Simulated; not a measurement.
A structure relaxed at PBE0-D4/def2-TZVP, charge 0, multiplicity 1:

```xyz
18

C     1.360   -2.046    1.688
O     1.859   -0.740    1.546
C     0.925    0.164    1.019
C     0.890    0.103   -0.499
O    -0.039    1.058   -1.013
C    -1.317    0.657   -1.108
C    -2.179    1.750   -1.658
O    -1.697   -0.439   -0.793
H     0.488   -2.066    2.355
H     2.157   -2.647    2.127
H     1.070   -2.493    0.730
H    -0.080   -0.027    1.417
H     1.232    1.165    1.332
H     0.615   -0.894   -0.846
H     1.860    0.379   -0.911
H    -1.825    2.035   -2.651
H    -2.109    2.634   -1.022
H    -3.209    1.408   -1.713
```

Give its formula and SMILES.

C5H10O3, `COCCOC(C)=O`.

Point group (tolerance 0.08 Å, 0.16 Å for H)?

C1.

Summarise the bond lengths by kind.

5 × C–O 1.201 to 1.428 Å; 10 × C–H 1.087 to 1.098 Å; 2 × C–C 1.497 to 1.520 Å.

All numbers were calculated with an electronic-structure code.

Wall time of a run on this molecule (18 atoms): PBE0-D4/def2-TZVP relaxation, 26 s. It ran on one NVIDIA H100 GPU, with 2 threads of AMD EPYC 7R13. The host and GPU were shared, so the time is rough. The program was a development build.
